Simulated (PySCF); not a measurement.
LDA on Po⁻ (polonium, charge -1), [Xe] 4f14 5d10 6s2 6p5, 2P determinant. Computed with PySCF 2.14 in aug-cc-pVQZ-PP with ECP60MDF (7s7p5d3f2g, 92 functions), with a scalar-relativistic core potential.

```
cycle= 1 E= -237.56875024671  delta_E= -0.0158  |g|= 0.036  |ddm|= 0.709
cycle= 2 E= -237.569082620283  delta_E= -0.000332  |g|= 0.0165  |ddm|= 0.104
cycle= 3 E= -237.569169847837  delta_E= -8.72e-05  |g|= 0.00132  |ddm|= 0.0377
cycle= 4 E= -237.569171046621  delta_E= -1.2e-06  |g|= 0.00111  |ddm|= 0.00691
cycle= 5 E= -237.569171911534  delta_E= -8.65e-07  |g|= 0.000143  |ddm|= 0.00352
cycle= 6 E= -237.569171928974  delta_E= -1.74e-08  |g|= 1.57e-05  |ddm|= 0.000491
cycle= 7 E= -237.569171929292  delta_E= -3.18e-10  |g|= 7.55e-07  |ddm|= 5.94e-05
converged SCF energy = -237.569171929292  <S^2> = 0.75211778  2S+1 = 2.0021167
```

Highest occupied orbital energy: 0.571 eV; ⟨L²⟩ = 2.02; populations by l: s 4.00, p 11.00, d 10.00, f 0.00.

Q: Can this result be used?

A: With care. Self-consistency was reached. Energies and moments cover only the electrons outside the core potential. Spin-orbit coupling, absent here, splits the open shell strongly. At LDA the highest occupied level has a positive energy, so only the finite basis holds that electron; in a semilocal or global hybrid functional this comes from self-interaction and does not mean that the real anion is unbound.
